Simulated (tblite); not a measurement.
Compound: C₇H₅ClOS.
SMILES with atom numbers: `[CH2:1]=[CH:2][c:3]1[cH:4][cH:5][s:6][c:7]1[C:8](=[O:9])[Cl:10]` (hydrogens: H11, H12 on C1; H13 on C2; H14 on C4; H15 on C5)

Structure used (GFN2-xTB), in Å, numbered top down from 1:
```xyz
15
C7H5ClOS angstrom
C     -2.4488   -0.6162    0.2599
C     -1.1527   -0.8927    0.1392
C     -0.1054    0.0965    0.0063
C     -0.3009    1.4980   -0.0136
C      0.8560    2.1995   -0.1484
S      2.2361    1.1990   -0.2584
C      1.2490   -0.2197   -0.1196
C      1.8422   -1.5223   -0.1424
O      1.3215   -2.5922   -0.0612
Cl     3.6218   -1.4371   -0.3218
H     -2.8359    0.3886    0.2685
H     -3.1750   -1.4045    0.3545
H     -0.8196   -1.9199    0.1361
H     -1.2641    1.9659    0.0695
H      0.9713    3.2650   -0.1903
```

Computed with GFN2-xTB (tblite): harmonic, unscaled wavenumbers at the GFN2-xTB geometry, gas phase. This tight-binding method is rough: wavenumbers can miss measured ones by several per cent, in bad cases by 10 to 20. One conformer, not necessarily the lowest.

Harmonic wavenumbers (cm⁻¹): 37.9, 46.2, 124.2, 138.8, 206.9, 221.3, 314.4, 374.8, 409.5, 444.4, 487.9, 514.6, 596.5, 621.9, 652.0, 698.9, 777.6, 801.3, 838.6, 850.0, 896.8, 960.4, 1010.5, 1031.5, 1083.8, 1185.3, 1207.1, 1295.0, 1390.7, 1401.4, 1426.6, 1503.2, 1650.5, 1781.7, 3097.7, 3112.1, 3138.7, 3144.9, 3160.5.

A = 1506, B = 845.7, C = 541.5 MHz; mass 171.975 u (most abundant isotopes); point group Cs, symmetry number 1.

**Question.** Zero-point energy?

**Answer.** ½Σν̃ = 21318 cm⁻¹ = 60.95 kcal/mol.

**Question.** What is S at 500 K and 1 bar for an ideal gas of classical rigid rotors and harmonic oscillators?

**Answer.** Translation 43.93, rotation 32.06, vibration 47.54: S = 123.5 cal/(mol K).

**Question.** And Cp and H(500 K) − H(0)?

**Answer.** Cp = 51.97 cal/(mol K), of which vibrations give 44.02 (their classical limit is 39 R = 77.5); H(500 K) − H(0) = 15.87 kcal/mol without the zero-point energy, 11.90 from vibrations.

**Question.** How do the functions run with temperature in this model?

**Answer.** 
| T (K) | S (cal/(mol K)) | Cp (cal/(mol K)) | H − H(0) (kcal/mol) | G − H(0) (kcal/mol) | ln q(vib) |
| --- | --- | --- | --- | --- | --- |
| 100 | 72.3 | 18.0 | 1.30 | -5.93 | 2.03 |
| 200 | 87.7 | 27.7 | 3.58 | -13.96 | 4.55 |
| 300 | 100.8 | 37.3 | 6.84 | -23.40 | 7.05 |
| 800 | 151.0 | 64.4 | 33.53 | -87.25 | 18.76 |
| 1000 | 165.9 | 69.3 | 46.92 | -118.97 | 22.86 |

q(vib) and H(0) count from the zero-point level.

**Question.** Blend soft modes into free rotors: weight 1/[1 + (100 cm⁻¹/ν̃)⁴] for the oscillator and the rest for a rotor with moment μB/(μ + B), μ = h/(8π²ν), B = 10⁻⁴⁴ kg m². What vibrational entropy results?

**Answer.** 43.29 cal/(mol K) in place of 47.54, which changes −T·S at 500 K by +2.13 kcal/mol.

Hindered rotation and anharmonicity are outside this model. Other conformers, if any are populated, would add a mixing term that is left out.
